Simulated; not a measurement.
A set of 12 reactions (ligand exchange), with CCSD(T)/CBS values in kJ/mol:

```
                                                                      reaction      ΔE
                                   `CB(F)[SiH3]` + `BNC` → `BN(C)B(C)F` + SiH₄  -119.7
`[CH3][AlH][GeH2][CH3]` + `NC[SiH3]` → `[CH3][AlH][NH]C[SiH3]` + `[CH3][GeH3]`   -77.3
                     `[SiH3]O[AsH2]` + `O=C(O)O` → `O=C(O)O[SiH3]` + `O[AsH2]`    10.5
  `C/C=C\[S][AlH2]` + `[F][Al]([F])[SH]` → `[F][Al]([F])[S][AlH2]` + `C/C=C/S`   -32.0
                              `[GaH2][SnH3]` + CH₃SH → `C[S][SnH3]` + `[GaH3]`     1.7
           `FB1CC1[SiH3]` + `O[SiH2][SiH3]` → `[SiH3]O[SiH2][SiH3]` + `FB1CC1`   -88.6
                          `[F][GaH][ZnH]` + `OCF` → `FC[O][ZnH]` + `[F][GaH2]`   -18.0
                      `C=[CH][GaH][Cl]` + `CCNC` → `CC[N](C)[GaH][Cl]` + `C=C`   -51.6
                    `[BH2][AlH][O]C` + `N=C(F)S` → `B/N=C(/F)S` + `C[O][AlH2]`  -144.5
                        `C=N[BH][AlH][NH2]` + `BS` → `B[S][AlH][NH2]` + `BN=C`  -116.6
                                `[GaH2][SnH3]` + HCl → `[Cl][SnH3]` + `[GaH3]`   -31.4
                        `BSC(=C)[SiH3]` + `C[SeH]` → `B[Se]C` + `C=C([SiH3])S`     5.8
```

Isolated molecules relaxed with PBE0-D4/def2-TZVP; ΔE leaves out vibrations. CCSD(T)/CBS adds triple-zeta CCSD(T) − MP2 to the extrapolated MP2 energy (def2 sets, frozen cores). This one scheme is used for every species. Double bonds are as drawn, so ΔE can hold a change between cis and trans. Functionals use def2-TZVPP. B3LYP here is the variant with VWN-RPA as its local correlation; programs differ in this. Elements past krypton have def2 core potentials. For As, Ga, Ge, Se, Sn outer-core shells are correlated without core-valence functions, which leaves a few kJ/mol of doubt a bond. Scalar relativity is left out up to krypton. One conformer a species, not always the lowest. Close contacts that the SMILES don't draw, and that count in the energies: Al···F 1.99 Å in `[F][Al]([F])[S][AlH2]`.

(1) Give the mean, mean absolute and largest difference (level minus CCSD(T)/CBS, kJ/mol) for: PBE-D4, r2SCAN-D4, PBE0-D4, B3LYP-D4, ωB97X-V, ωB97M-V, r2SCAN, PBE0, B3LYP, MP2/def2-TZVPP, SCS-MP2/def2-TZVPP, CCSD(T)/def2-TZVPP, SCS-MP2/def2-QZVPP, HF/CBS(def2). (Estimate.)

The largest T1 diagnostic in the set is 0.017, for `C=N[BH][AlH][NH2]` (customary mark 0.02).

CCSD(T)/CBS is a level of theory with its own doubt, and the functionals carry their triple-zeta basis error, so these figures describe this set and don't rank the functionals.

## Answers

(1) The program gave:
| level | mean | mean absolute | largest |
| --- | --- | --- | --- |
| PBE-D4 | 6.7 | 8.6 | 19.1 |
| r2SCAN-D4 | -0.3 | 3.7 | -12.2 |
| PBE0-D4 | 5.1 | 6.2 | 12.0 |
| B3LYP-D4 | -0.2 | 4.3 | -15.8 |
| ωB97X-V | -0.6 | 3.0 | -9.8 |
| ωB97M-V | -0.7 | 3.0 | -9.0 |
| r2SCAN | 0.0 | 3.9 | -12.1 |
| PBE0 | 5.9 | 6.9 | 14.0 |
| B3LYP | 1.2 | 6.3 | -15.1 |
| MP2/def2-TZVPP | -3.5 | 4.7 | -10.9 |
| SCS-MP2/def2-TZVPP | -3.8 | 4.3 | -9.4 |
| CCSD(T)/def2-TZVPP | -0.1 | 1.4 | -4.8 |
| SCS-MP2/def2-QZVPP | -4.2 | 4.7 | -8.4 |
| HF/CBS(def2) | -6.0 | 10.8 | -26.9 |

Wall-clock times of runs on species here (2 to 15 atoms): PBE-D4/def2-TZVPP single point (46 runs), 0.25 to 13 s each on 2 to 4 threads, plus one NVIDIA H100 GPU for one of the runs; B3LYP-D4/def2-TZVPP single point (46 runs), 0.25 to 14 s each on 2 to 4 threads, plus one NVIDIA H100 GPU for one of the runs; wB97X-V/def2-TZVPP single point (46 runs), 0.6 to 17 s each on 2 to 4 threads, plus one NVIDIA H100 GPU for one of the runs; CCSD(T)/def2-QZVPP single point (9 runs), 0.95 to 29 s each on 2 to 4 threads, plus one NVIDIA H100 GPU for 4 of the runs; PBE0-D4/def2-TZVP relaxation (46 runs), 0.65 s to 3.1 min each on 2 to 4 threads, plus one NVIDIA H100 GPU for one of the runs; PBE0-D4/def2-TZVP vibrational analysis (40 runs), 1.5 s to 4.6 min each on 2 to 4 threads. They ran on various AMD EPYC, Arm Neoverse and Intel Xeon processors (where recorded). Some hosts and some GPUs were shared with other jobs. The program was a development build.
